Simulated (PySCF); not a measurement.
**Correlation energy of Np⁶⁵⁺ (neptunium, charge +65)**

[Ar] 3d10, closed-shell 1S. All numbers are calculated (PySCF 2.14, scalar relativity by spin-free X2C-1e, in an uncontracted even-tempered set (17 s from 20 bohr⁻², ratio 2.5; 13 p from 26 bohr⁻², ratio 2.5; 7 d from 26 bohr⁻², ratio 2.5; 4 f from 100 bohr⁻², ratio 2.7; 3 g from 150 bohr⁻², ratio 2.7)). Frozen: [Ne]; 18 electrons correlated; the 27 highest virtual orbitals of each spin left out.

```
  level  correlation energy (mhartree)
   CCSD                        -796.17
    (T)                          -0.32
CCSD(T)                        -796.49
```

Diagnostics: T1 = 6.9e-05, D1 = 0.0001, largest double amplitude 0.003.

Cost of the coupled-cluster step: 58 s of wall time on 1 thread of Neoverse-V1 (shared host), for 18 correlated electrons.

At this charge the one-electron X2C treatment keeps the bare 1/r₁₂, with no two-electron picture change or Breit term. The effect here is smaller than on the frozen 1s shell; and a scalar Hamiltonian misses the large spin-orbit splitting of the p shells.
